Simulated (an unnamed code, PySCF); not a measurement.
This singlet lies 1.20 eV below the relaxed triplet at the level B3LYP-D3(BJ)/def2-TZVPD // B3LYP-D3(BJ)/def2-SVPD (PySCF).

Computed with frozen-core CCSD(T)/aug-cc-pVTZ // B3LYP-D3(BJ)/def2-SVPD run with the unnamed code. The restricted HF reference is unstable towards unrestricted orbitals.

Unnamed-code input:
```yaml
crystal:
  periodic: [false, false, false]
  atoms:
    - { symbol: C, position_ang: [-0.469561, -0.044399, -0.055663] }
    - { symbol: B, position_ang: [1.011468, -0.649572, -0.256138] }
    - { symbol: F, position_ang: [1.89357, 0.296062, 0.282009] }
    - { symbol: H, position_ang: [-0.521802, 0.94406, -0.563577] }
    - { symbol: H, position_ang: [-0.634375, 0.137192, 1.029525] }
    - { symbol: H, position_ang: [-1.279297, -0.683343, -0.436156] }
basis:
  gaussian: { orbitals: aug-cc-pVTZ }
correlation:
  method: ccsd_t
total_charge: -1
```

Output:

```
Functional definition: HF
1198 factors; integrals over basis functions are off by at most 1.0e-3 eV
mean field evaluation 1: about -4454.4274 eV, gradient 2.3e1 eV
mean field evaluation 2: about -4454.4277 eV, gradient 2.3e1 eV
mean field evaluation 4: about -4456.2090 eV, gradient 3.6e0 eV
mean field evaluation 8: about -4456.2848 eV, gradient 9.8e-2 eV
mean field evaluation 16: about -4455.9195 eV, gradient 1.2e1 eV
mean field -4456.28497409 eV, -163.7654522195 hartree, gradient 2.7e-6 eV, S^2 0.000000; 0 other end points of the search recorded, 0 dependent functions left out; unrestricted orbitals would lower it
3 core orbitals not correlated
reference -4456.28497409 eV, -163.7654522195 hartree; 9, 9 occupied and 195, 195 virtual orbitals, 1198 factors
second order -15.12731593 eV of doubles, -0.00000000 eV of singles
cycle   1  -15.24992725 eV  change   -1.2e-1 eV  update   1.0e-1
cycle   2  -15.60702390 eV  change   -3.6e-1 eV  update   3.7e-2
cycle   3  -15.72754133 eV  change   -1.2e-1 eV  update   2.5e-2
cycle   4  -15.72352517 eV  change    4.0e-3 eV  update   9.1e-3
cycle   5  -15.71370986 eV  change    9.8e-3 eV  update   6.3e-3
cycle   6  -15.71553066 eV  change   -1.8e-3 eV  update   3.1e-3
cycle   7  -15.71644911 eV  change   -9.2e-4 eV  update   1.5e-3
cycle   8  -15.71586822 eV  change    5.8e-4 eV  update   7.9e-4
cycle   9  -15.71583913 eV  change    2.9e-5 eV  update   2.9e-4
cycle  10  -15.71608739 eV  change   -2.5e-4 eV  update   1.2e-4
cycle  11  -15.71593064 eV  change    1.6e-4 eV  update   6.0e-5
cycle  12  -15.71591252 eV  change    1.8e-5 eV  update   2.4e-5
cycle  13  -15.71592616 eV  change   -1.4e-5 eV  update   1.2e-5
perturbative correction -0.62524472 eV, -0.0229773195 hartree
Total energy: -4472.62614497 eV, -164.3659791729 hartree
```

Cost: very roughly 110 core-seconds.
